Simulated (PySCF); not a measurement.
CH8ClFSi3, SMILES [SiH3][Si@H](F)[Si@H](C)Cl. Atoms are numbered in the order given.

```xyz
14

C      1.8408    -1.3912     0.9986
Si     1.4053    -0.0473    -0.2341
Cl     1.2672     1.7999     0.7657
Si    -0.7741    -0.3101    -1.0609
F     -0.9899    -1.8788    -1.5084
Si    -2.2815     0.2183     0.6687
H      2.8256    -1.2056     1.4549
H      1.0873    -1.4397     1.7998
H      1.8676    -2.3678     0.4876
H      2.4626     0.0852    -1.2753
H     -1.0194     0.5436    -2.2606
H     -1.8255    -0.4264     1.9352
H     -2.3233     1.6963     0.8558
H     -3.6495    -0.2785     0.3388
```
Charge 0, spin multiplicity 1.

Coordinates come from a B3LYP-D3(BJ)/def2-SVP optimisation. The structure was generated by enumeration; whether it is a known compound was not checked. One conformer was computed; it need not be the lowest.

Level of theory: B3LYP/def2-TZVP run with PySCF.

ESP charges are fitted to the potential on shells at 1.4 to 2.0 van der Waals radii. Atomic charges (e):

```csv
atom,Mulliken,Löwdin,IAO,meta-Löwdin,ESP fit
C1,-0.45,-0.46,-0.72,-0.58,-0.54
Si2,0.34,-0.08,0.70,0.61,0.35
Cl3,-0.28,0.18,-0.34,-0.33,-0.20
Si4,0.45,0.03,0.68,0.61,0.33
F5,-0.35,-0.04,-0.55,-0.52,-0.25
Si6,0.08,0.14,0.31,0.22,0.07
H7,0.14,0.13,0.16,0.13,0.17
H8,0.14,0.13,0.16,0.13,0.14
H9,0.13,0.14,0.16,0.13,0.17
H10,-0.04,-0.03,-0.12,-0.09,-0.07
H11,-0.06,-0.03,-0.13,-0.09,-0.08
H12,-0.04,-0.04,-0.11,-0.08,-0.03
H13,-0.03,-0.03,-0.10,-0.07,-0.03
H14,-0.04,-0.04,-0.10,-0.08,-0.02
```

Q: Give the Mayer and Wiberg (Löwdin basis) orders of the bonds. (Estimate from the structure and the level; the computed values follow.)

A: 
| bond | Mayer | Wiberg |
|---|---|---|
| C1–Si2 | 0.98 | 1.25 |
| Si2–Cl3 | 1.07 | 1.70 |
| Si2–Si4 | 0.90 | 1.04 |
| Si4–F5 | 1.01 | 1.65 |
| Si4–Si6 | 0.92 | 1.12 |
| C1–H7 | 0.95 | 0.90 |
| C1–H8 | 0.95 | 0.90 |
| C1–H9 | 0.94 | 0.89 |
| Si2–H10 | 0.93 | 0.91 |
| Si4–H11 | 0.90 | 0.91 |
| Si6–H12 | 0.94 | 0.96 |
| Si6–H13 | 0.94 | 0.96 |
| Si6–H14 | 0.94 | 0.96 |
